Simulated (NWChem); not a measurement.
System: C$_{2}$H$_{3}$ClO$_{2}$Si; SMILES O1C=CO[SiH]1Cl

Here is an NWChem input.

```
start job
memory heap 200 mb stack 900 mb global 1100 mb
geometry units angstroms noautosym nocenter noautoz
  Cl    -0.435021     1.989926     0.000000
  Si     0.661504     0.244160     0.000000
  O      0.224269    -0.780449     1.254266
  C     -0.419985    -1.870136     0.668059
  C     -0.419985    -1.870136    -0.668059
  O      0.224269    -0.780449    -1.254266
  H      2.082211     0.617171     0.000000
  H     -0.850196    -2.591202     1.347866
  H     -0.850196    -2.591202    -1.347866
end
basis spherical
  Cl library 6-31g*
  Si library 6-31g*
  O library 6-31g*
  C library 6-31g*
  H library 6-31g*
end
dft
  xc xcamb88 1.00 lyp 0.81 vwn_5 0.19 hfexch 1.00
  cam 0.33 cam_alpha 0.19 cam_beta 0.46
  iterations 150
end
property
  efieldgrad
end
task dft property
```

NWChem printed, in part:

```
             Northwest Computational Chemistry Package (NWChem) 7.3.0
             --------------------------------------------------------

                             Geometry "geometry" -> ""
                             -------------------------

 Output coordinates in angstroms (scale by  1.889725989 to convert to a.u.)

  No.       Tag          Charge          X              Y              Z
 ---- ---------------- ---------- -------------- -------------- --------------
    1 Cl                  17.0000    -0.43502100     1.98992600     0.00000000
    2 Si                  14.0000     0.66150400     0.24416000     0.00000000
    3 O                    8.0000     0.22426900    -0.78044900     1.25426600
    4 C                    6.0000    -0.41998500    -1.87013600     0.66805900
    5 C                    6.0000    -0.41998500    -1.87013600    -0.66805900
    6 O                    8.0000     0.22426900    -0.78044900    -1.25426600
    7 H                    1.0000     2.08221100     0.61717100     0.00000000
    8 H                    1.0000    -0.85019600    -2.59120200     1.34786600
    9 H                    1.0000    -0.85019600    -2.59120200    -1.34786600

 Effective nuclear repulsion energy (a.u.)     364.7676948998

                              NWChem Property Module
                              ----------------------

  itol2e modified to match energy
  convergence criterion.

                                 NWChem DFT Module
                                 -----------------

 Summary of "ao basis" -> "ao basis" (spherical)
 ------------------------------------------------------------------------------
       Tag                 Description            Shells   Functions and Types
 ---------------- ------------------------------  ------  ---------------------
 Cl                          6-31g*                  8       18   4s3p1d
 Si                          6-31g*                  8       18   4s3p1d
 O                           6-31g*                  6       14   3s2p1d
 C                           6-31g*                  6       14   3s2p1d
 H                           6-31g*                  2        2   2s

  itol2e modified to match energy
  convergence criterion.

            General Information
            -------------------
          SCF calculation type: DFT
          Wavefunction type:  closed shell.
          No. of atoms     :     9
          No. of electrons :    62
           Alpha electrons :    31
            Beta electrons :    31
          Charge           :     0
          Spin multiplicity:     1
          Use of symmetry is: off; symmetry adaption is: off
          Maximum number of iterations: 150
          AO basis - number of functions:    98
                     number of shells:    46
          Convergence on energy requested:  1.00D-07
          Convergence on density requested:  1.00D-05
          Convergence on gradient requested:  5.00D-04

              XC Information
              --------------
                     Hartree-Fock (Exact) Exchange  1.000
                   CAM-Becke88 Exchange Functional  1.000
                      VWN V Correlation Functional  0.190 local
              Lee-Yang-Parr Correlation Functional  0.810

           Range-Separation Parameters
           ---------------------------
           Alpha           :  0.19
           Beta            :  0.46
           Gamma           :  0.33
           Short-Range HF  :     F

[...]

          -----------------------
          Electric field gradient
          -----------------------

 1 a.u. = 0.324123 10**(16) esu/cm**3  ( or statvolts/cm**2 ) = 0.97174 10**(22) v/m**2

 ------------------------------------------------------------
   Atom      X         Y         Z
 ------------------------------------------------------------
    1 Cl  -0.82207   3.76041   0.00000
 ------------------------------------------------------------

 Electric field gradient in molecular frame (a.u.)
         XX             YY             ZZ             XY             XZ             YZ
 ------------------------------------------------------------------------------------------
        0.253637      -1.128594       0.874957       1.345275       0.000000      -0.000000

 Principal components (a.u.) and orientation
 of principal axis w.r.t. absolute frame                      Asymmetry parameter eta
 --------------------------------------------------------------------------------------
       -1.949895       1.074938       0.874957                       0.102560

       -0.521075       0.853511       0.000000
        0.853511       0.521075       0.000000
        0.000000      -0.000000       1.000000

 ------------------------------------------------------------
   Atom      X         Y         Z
 ------------------------------------------------------------
    2 Si   1.25006   0.46140   0.00000
 ------------------------------------------------------------

 Electric field gradient in molecular frame (a.u.)
         XX             YY             ZZ             XY             XZ             YZ
 ------------------------------------------------------------------------------------------
        0.411614      -0.027367      -0.384247       0.307479      -0.000000      -0.000000

 Principal components (a.u.) and orientation
 of principal axis w.r.t. absolute frame                      Asymmetry parameter eta
 --------------------------------------------------------------------------------------
        0.569906      -0.384247      -0.185659                       0.348457

        0.889100      -0.000000      -0.457714
        0.457714       0.000000       0.889100
       -0.000000       1.000000      -0.000000

 ------------------------------------------------------------
   Atom      X         Y         Z
 ------------------------------------------------------------
    3 O    0.42381  -1.47483   2.37022
 ------------------------------------------------------------

 Electric field gradient in molecular frame (a.u.)
         XX             YY             ZZ             XY             XZ             YZ
 ------------------------------------------------------------------------------------------
        0.432112      -0.850751       0.418638      -0.959292      -0.211107      -0.156187

 Principal components (a.u.) and orientation
 of principal axis w.r.t. absolute frame                      Asymmetry parameter eta
 --------------------------------------------------------------------------------------
       -1.394438       0.968765       0.425673                       0.389470

        0.472761       0.872297       0.124878
        0.871530      -0.441932      -0.212441
        0.130124      -0.209269       0.969162

 ------------------------------------------------------------
   Atom      X         Y         Z
 ------------------------------------------------------------
    4 C   -0.79366  -3.53404   1.26245
 ------------------------------------------------------------

 Electric field gradient in molecular frame (a.u.)
         XX             YY             ZZ             XY             XZ             YZ
 ------------------------------------------------------------------------------------------
       -0.030574      -0.158469       0.189043      -0.106325      -0.109930      -0.184392

 Principal components (a.u.) and orientation
 of principal axis w.r.t. absolute frame                      Asymmetry parameter eta
 --------------------------------------------------------------------------------------
       -0.310765       0.281283       0.029482                       0.810260

        0.457257      -0.209809       0.864232
        0.796997      -0.334508      -0.502892
        0.394603       0.918741       0.014261

 ------------------------------------------------------------
   Atom      X         Y         Z
 ------------------------------------------------------------
    5 C   -0.79366  -3.53404  -1.26245
 ------------------------------------------------------------

 Electric field gradient in molecular frame (a.u.)
         XX             YY             ZZ             XY             XZ             YZ
 ------------------------------------------------------------------------------------------
       -0.030574      -0.158469       0.189043      -0.106325       0.109930       0.184392

 Principal components (a.u.) and orientation
 of principal axis w.r.t. absolute frame                      Asymmetry parameter eta
 --------------------------------------------------------------------------------------
       -0.310765       0.281283       0.029482                       0.810260

        0.457257       0.209809       0.864232
        0.796997       0.334508      -0.502892
       -0.394603       0.918741      -0.014261

 ------------------------------------------------------------
   Atom      X         Y         Z
 ------------------------------------------------------------
    6 O    0.42381  -1.47483  -2.37022
 ------------------------------------------------------------

 Electric field gradient in molecular frame (a.u.)
         XX             YY             ZZ             XY             XZ             YZ
 ------------------------------------------------------------------------------------------
        0.432112      -0.850751       0.418638      -0.959292       0.211107       0.156187

[...]
```

Level: CAM-B3LYP/6-31G* (spherical d). Structure relaxed at the B3LYP/6-31G* (spherical d) level. NWChem prints the field gradient with the sign opposite to the second derivative of the potential.
